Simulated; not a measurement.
Basis sets compared for C9H28Si13, a nanocrystal cut from zinc blende SiC (hydrogen-capped). Charge 0, multiplicity 1. Geometry PBE-D4/def2-SVP. The program on 2 threads of AMD EPYC 7R13 on a shared host and a share (18 GiB) of an NVIDIA H100 80GB HBM3; times are rough, and most runs start from earlier orbitals.

```xyz
50

Si    1.929    0.176    2.731
Si    1.593   -2.604    1.376
Si    2.534    2.703    1.005
Si   -0.255    2.360    2.361
Si   -0.582   -0.413    0.991
Si   -2.773    1.765    0.635
Si    0.006    2.098   -0.732
Si   -3.108   -1.014   -0.722
Si    2.190   -0.088   -0.361
Si    1.861   -2.885   -1.719
Si   -0.329   -0.684   -2.088
Si   -0.925   -3.199   -0.350
Si   -2.529    1.507   -2.464
C     1.610    2.037    2.525
C     1.288   -0.736    1.191
C     0.943   -3.492   -0.171
C     1.866    1.778   -0.512
C    -0.906    1.459    0.818
C    -1.243   -1.334   -0.544
C    -3.400    0.853   -0.909
C    -0.671    1.178   -2.251
C     1.528   -1.023   -1.877
H     3.405   -0.087    2.897
H     1.220   -0.340    3.959
H     0.884   -3.114    2.606
H     3.070   -2.860    1.546
H     4.018    2.472    1.150
H     2.304    4.187    0.859
H    -0.979    1.859    3.586
H    -0.521    3.840    2.232
H    -1.301   -0.924    2.217
H    -3.493    1.265    1.863
H    -3.033    3.246    0.510
H    -0.243    3.580   -0.880
H    -3.831   -1.535    0.496
H    -3.634   -1.750   -1.929
H     3.673   -0.338   -0.215
H     3.341   -3.145   -1.587
H     1.365   -3.613   -2.944
H    -0.844   -1.405   -3.311
H    -1.653   -3.714    0.867
H    -1.457   -3.930   -1.559
H    -2.785    2.985   -2.628
H    -3.049    0.804   -3.693
H     1.980    2.562    3.434
H     1.118   -4.585   -0.050
H     2.395    2.153   -1.418
H    -4.495    1.031   -1.004
H    -0.138    1.555   -3.154
H     2.058   -0.643   -2.781
```

B3LYP takes the VWN-RPA correlation. Single mean-field runs in def2-SVP, def2-TZVP are fitted with def2-universal-jkfit.

Binding counts from free atoms (Si triplet, C triplet, H doublet) in the same basis, without a counterpoise term.

```tsv
level	functions	energy (Eh)	HOMO (eV)	LUMO (eV)	binding per atom (eV)	wall time
HF/STO-3G	190	-4066.3145	-7.45	11.39	4.03	9.5 s
HF/6-31G	306	-4112.5896	-10.07	2.68	2.60	7.5 s
PBE-D4/def2-SVP	500	-4119.7500	-6.52	-1.56	4.03	12 s
B3LYP-D4/6-31G	306	-4123.1480	-7.26	-0.45	3.67	9.5 s
PBE0-D4/def2-SVP	500	-4120.2185	-7.67	-0.81	4.02	12 s
```

Q: Estimate the rows for PBE-D4/def2-TZVP (with forces), B3LYP-D4/def2-TZVP, PBE0-D4/def2-TZVP (with forces).

A: 
```json
{"level": "PBE-D4/def2-TZVP (with forces)", "functions": "928", "energy (Eh)": "-4121.4475", "HOMO (eV)": "-6.58", "LUMO (eV)": "-1.82", "binding per atom (eV)": "4.03", "wall time": "12 s"}
{"level": "B3LYP-D4/def2-TZVP", "functions": "928", "energy (Eh)": "-4124.1977", "HOMO (eV)": "-7.52", "LUMO (eV)": "-1.08", "binding per atom (eV)": "3.98", "wall time": "12 s"}
{"level": "PBE0-D4/def2-TZVP (with forces)", "functions": "928", "energy (Eh)": "-4121.8955", "HOMO (eV)": "-7.69", "LUMO (eV)": "-1.04", "binding per atom (eV)": "4.01", "wall time": "21 s"}
```
